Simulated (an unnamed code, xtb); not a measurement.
One start, two levels: CH6Cl2Si2 (intended: SMILES [SiH3][C@H](Cl)[SiH2]Cl), bond Si4-H10 stretched by 0.9 A.

```xyz
11

Si    -0.1649    -1.1536     1.0868
C      0.5678    -0.3649    -0.4386
Cl     2.3281    -0.2124    -0.2368
Si    -0.1841     1.3267    -0.6900
Cl     0.5661     2.1785    -2.4498
H     -1.6200    -1.2859     0.9203
H      0.1209    -0.3153     2.2608
H      0.4272    -2.4854     1.2802
H      0.3502    -1.0000    -1.3216
H     -2.5395     1.1238    -0.8654
H      0.1479     2.1886     0.4543
```
Charge 0, spin multiplicity 1.

With GFN2-xTB as run in xtb the first stationary point (minimum) lies 49.5 kcal/mol below the start; the intended bonds are there; point group C1.

Question: What does B3LYP (VWN5)/def2-TZVP, restricted as run in the unnamed code give from the same start?

Answer: The same connectivity: the first stationary point (minimum) lies 57.2 kcal/mol below the start; the intended bonds are there; point group C1.
Bonds (Å): Si1–C2 1.898, Si1–H6 1.484, Si1–H7 1.479, Si1–H8 1.478, C2–Cl3 1.825, C2–Si4 1.882, C2–H9 1.093, Si4–Cl5 2.065, Si4–H10 1.479, Si4–H11 1.474; angles (°): C2–Si1–H6 108.5, C2–Si1–H7 109.5, C2–Si1–H8 109.2, H6–Si1–H7 109.5, H6–Si1–H8 109.8, H7–Si1–H8 110.2, Si1–C2–Cl3 107.9, Si1–C2–Si4 115.8, Si1–C2–H9 108.6, Cl3–C2–Si4 109.3, Cl3–C2–H9 106.0, Si4–C2–H9 108.8, C2–Si4–Cl5 110.8, C2–Si4–H10 108.6 (the first ones only).  Bonds are judged by distance (1.2 times the sum of covalent radii, 1.32 for bridging hydrogen, 1.5 where pieces are held stiffly; atoms across a flat four-ring of two O, N, S or halogen bridges, and doubly bridged s-block atoms, are not joined).
